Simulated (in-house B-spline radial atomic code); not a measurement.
## Cf II (Cf+): [Rn] 5f10 7s1

All numbers are computed (Dirac-Kohn-Sham wB97X, spherical fractional occupations; Fermi nucleus of rms radius 5.84348 fm) with a B-spline radial code for spherical atoms, not measured.

Screening seen three ways: the hydrogenic charge with the same mean radius, Z_r = [3n² - l(l+1)]/(2<r>), the one with the same energy, Z_e = n√(-2ε), and Slater's rules. Values are occupation-weighted means over j. An effective charge above Z reflects the relativistic contraction of the inner shells.

```csv
shell,electrons,ε (eV),<r> (bohr),Z_r,Z_e,Slater
1s,2,-135260,0.0124,120.94,99.71,97.70
2s,2,-25929,0.05116,117.28,87.31,93.85
2p,6,-21572,0.0484,103.31,79.64,93.85
3s,2,-6697.4,0.1336,101.05,66.56,86.75
3p,6,-5481.2,0.1382,90.46,60.21,86.75
3d,10,-4306,0.1278,82.14,53.37,76.85
4s,2,-1782.3,0.2887,83.14,45.78,70.25
4p,6,-1378.3,0.3111,73.93,40.26,70.25
4d,10,-943.04,0.3247,64.68,33.30,58.85
4f,14,-529.74,0.316,56.96,24.96,47.45
5s,2,-416.33,0.591,63.45,27.66,40.35
5p,6,-285.49,0.6633,55.02,22.90,40.35
5d,10,-139.92,0.7757,44.48,16.03,26.85
6s,2,-68.423,1.312,41.17,13.46,11.75
6p,6,-36.674,1.643,32.25,9.85,11.75
5f,10,-12.513,1.197,26.31,4.79,16.85
7s,1,-9.3835,3.705,19.84,5.81,3.20
```

The least bound orbital is 7s1/2 at -9.383 eV, and it is also the most diffuse (<r> = 3.705 bohr).

Spin-orbit splittings of the orbital energies (j = l + 1/2 above j = l - 1/2 when positive): 2p 5266 eV, 3p 1235 eV, 3d 240.8 eV, 4p 332.9 eV, 4d 59.83 eV, 4f 16.37 eV, 5p 84.39 eV, 5d 12.62 eV, 6p 13.42 eV, 5f 1.651 eV.

For the 1s electron the small component carries 14.8 % of the norm, the zero-frequency Breit interaction raises the level by 639.6 eV, self-energy by 455.8 eV, and vacuum polarisation lowers it by 125.3 eV.

Caution: exact exchange at fractional occupations of open shells leaves self-interaction of up to several eV.

The calculation behind this took 43 s (wall time) on one thread (processor not recorded).
